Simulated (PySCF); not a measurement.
Al(F)2(OH)(HOMe) (CH5AlF2O2), SMILES CO.[OH][Al]([F])[F] (of its parts, which are bonded in the computed structure), neutral, multiplicity 1.

Coordinates come from a TPSSh-D3(BJ)/def2-SVP optimisation. The structure was generated by enumeration; whether it is a known compound was not checked. Other conformers were not sampled.

Level of theory: C-PCM-B3LYP/def2-SVP run with PySCF.

The values are the electrostatic part of the solvation free energy, E(continuum) − E(gas) at the gas-phase geometry, in a cavity of scaled van der Waals radii (PySCF's table); cavitation and dispersion terms are not included. A continuum can't describe solvent molecules that bind to the metal. In vacuum the orbital gap is 8.20 eV. The dipole moment in vacuum is 4.44 D.

| solvent | ε | ΔG(elec) (kcal/mol) | dipole (D) | gap (eV) |
|---|---|---|---|---|
| water | 78.36 | [?] | [?] | [?] |
| n-hexane | 1.88 | -6.0 | 4.69 | 8.35 |
| 1-octanol | 9.86 | -11.8 | 4.95 | 8.41 |

Task: Complete the blanks. (Estimate from the structure and the level; the computed values follow.)

Result: 
- water, ΔG(elec) (kcal/mol): -13.1
- water, dipole (D): 5.00
- water, gap (eV): 8.41
